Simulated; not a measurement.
Results of a calculation; reference values are marked as such.
Effect of the nuclear size on the mendelevium ion Md52+, [Kr] 4d10 4f3. Level of theory: Dirac Kohn-Sham, exchange-only LDA, spin-unpolarised, spherical densities, finite nucleus; open shells are shared between the two j in proportion to 2j + 1; Fermi nuclear charge, rms radius 5.89 fm (a radial shooting solver on a logarithmic mesh with Libxc functionals). The rms radius is varied about that value; shifts are against it.

| rms radius (fm) | total energy shift (eV) | density at nucleus (e/bohr^3) | 1s1/2 shift (meV) | 2s1/2 shift (meV) | 4s1/2 shift (meV) | 4p1/2 shift (meV) | 4f7/2 shift (meV) | 5s1/2 (empty) shift (meV) | 5p1/2 (empty) shift (meV) |
|---|---|---|---|---|---|---|---|---|---|
| 4.9847 | -253 | 1.486e+07 | -95000 | -17700 | -1360 | -165 | 32.1 | -545 | -69.0 |
| 5.4561 | -123 | 1.393e+07 | -46200 | -8630 | -661 | -80.3 | 15.6 | -265 | -33.6 |
| 5.8921 | 0 | 1.319e+07 | 0.000 | 0.000 | 0.000 | 0.000 | 0.000 | 0.000 | 0.000 |
| 6.4636 | 165 | 1.236e+07 | 62200 | 11600 | 887 | 108 | -21.0 | 356 | 45.4 |
| 6.8231 | 272 | 1.189e+07 | 102000 | 19000 | 1460 | 178 | -34.5 | 585 | 74.7 |

Slopes of the eigenvalues against <r^2> in GHz/fm^2, as finite differences over the two radii next to the reference (eigenvalue slopes, not the field-shift constants of lines): 1s1/2 2180000, 2s1/2 407000, 4s1/2 31200, 4p1/2 3800, 4f7/2 -737, 5s1/2 (empty) 12500, 5p1/2 (empty) 1590.

Run times: 5 timed runs behind this needed 0.16 s of wall time each, on one thread (processor not recorded).
